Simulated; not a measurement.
C₂H₂₁N₅NiOS³⁺, that is [Ni(dmso-O)(NH3)5]2+ with one electron fewer. Total charge 3; quartet. Geometry r2SCAN-D4/def2-SVP, that of the charge +2 triplet; atoms count from 1.

```xyz
31

Ni   -0.652    0.468   -0.734
O     0.810   -0.104    0.664
S     1.063   -1.466    1.387
C     0.985   -1.083    3.148
C     2.837   -1.745    1.236
H     1.279   -1.978    3.717
H     1.659   -0.239    3.360
H    -0.057   -0.827    3.386
H     3.369   -0.845    1.579
H     3.056   -1.953    0.180
H     3.108   -2.622    1.844
N    -2.060    1.236   -2.143
H    -2.177    0.677   -2.994
H    -1.822    2.172   -2.487
H    -3.010    1.337   -1.771
N     0.463   -0.581   -2.229
H     0.545   -0.133   -3.147
H     0.187   -1.545   -2.440
H     1.424   -0.653   -1.881
N    -1.552    1.527    0.888
H    -0.827    1.564    1.611
H    -2.369    1.120    1.351
H    -1.817    2.503    0.720
N     0.696    2.113   -0.961
H     0.372    3.053   -0.716
H     1.171    2.233   -1.861
H     1.439    1.897   -0.287
N    -1.858   -1.272   -0.401
H    -2.647   -1.149    0.240
H    -1.331   -2.059   -0.007
H    -2.286   -1.650   -1.253
```

Single mean-field runs in def2-TZVP are fitted with def2-universal-jkfit. At PBE0-D4/def2-TZVP a doublet of charge 3 lies 0.43 eV below the quartet at the same geometry.

Estimate the Mulliken populations of the heavy atoms from the PBE0/def2-TZVP orbitals of the program.


```json
{"atom": "Ni1", "charge (e)": "0.53", "spin (α − β)": "1.88", "d electrons": "8.29"}
{"atom": "O2", "charge (e)": "-0.39", "spin (α − β)": "0.39", "d electrons": "–"}
{"atom": "S3", "charge (e)": "0.50", "spin (α − β)": "0.15", "d electrons": "–"}
{"atom": "C4", "charge (e)": "-0.36", "spin (α − β)": "0.04", "d electrons": "–"}
{"atom": "C5", "charge (e)": "-0.36", "spin (α − β)": "0.02", "d electrons": "–"}
{"atom": "N12", "charge (e)": "-0.57", "spin (α − β)": "0.12", "d electrons": "–"}
{"atom": "N16", "charge (e)": "-0.59", "spin (α − β)": "0.10", "d electrons": "–"}
{"atom": "N20", "charge (e)": "-0.59", "spin (α − β)": "0.10", "d electrons": "–"}
{"atom": "N24", "charge (e)": "-0.59", "spin (α − β)": "0.10", "d electrons": "–"}
{"atom": "N28", "charge (e)": "-0.59", "spin (α − β)": "0.10", "d electrons": "–"}
```
Mulliken values depend strongly on the basis.

Where does the spin sit?

Summed by element: Ni 1.88, O 0.39, S 0.15, C 0.06, H -0.01, N 0.53, of 3 unpaired in all. Largest on single atoms: Ni1 1.88, O2 0.39, S3 0.15.

And the Mayer bond orders between heavy atoms (over 0.3)?

Ni1–O2 0.47 (2.10 Å); Ni1–N12 0.55 (2.13 Å); Ni1–N16 0.50 (2.14 Å); Ni1–N20 0.51 (2.14 Å); Ni1–N24 0.52 (2.14 Å); Ni1–N28 0.50 (2.14 Å); O2–S3 1.34 (1.56 Å); S3–C4 0.97 (1.80 Å); S3–C5 0.98 (1.80 Å).
